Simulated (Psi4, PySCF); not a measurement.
Here is a job for PySCF.
```python
from pyscf import gto, scf, dft

mol = gto.M(
    atom='''
C     1.29149300    0.27003000    0.00000000
C    -0.22285000    0.41703000    0.00000000
S    -0.97891800   -1.24066600    0.00000000
H    -2.25819600   -0.83712000    0.00000000
H    -0.54782000    0.96710000    0.88579300
H    -0.54782000    0.96710000   -0.88579300
H     1.63205400   -0.27173700    0.88549400
H     1.63205400   -0.27173700   -0.88549400
''',
    basis='6-31g**',
    charge=-1,
    verbose=3,
)

mf = dft.RKS(mol)
mf.xc = 'pbe0'
mf.grids.atom_grid = (99, 590)
mf.grids.prune = None
mf.kernel()
```

### Question
Give the equivalent Psi4 input.

### Answer
One answer among several that fit: 
```
memory 2 GB

molecule mol {
-1 1
  C     1.291493    0.270030    0.000000
  C    -0.222850    0.417030    0.000000
  S    -0.978918   -1.240666    0.000000
  H    -2.258196   -0.837120    0.000000
  H    -0.547820    0.967100    0.885793
  H    -0.547820    0.967100   -0.885793
  H     1.632054   -0.271737    0.885494
  H     1.632054   -0.271737   -0.885494
}

set basis 6-31g**
set reference rks
set scf_type pk
set puream true
set d_convergence 1e-8
set dft_radial_points 99
set dft_spherical_points 590

energy('pbe0')
print_variables()
```

Both were run: PySCF gave -477.069114 Eh and Psi4 -477.069114 Eh, 0.000 mEh apart.
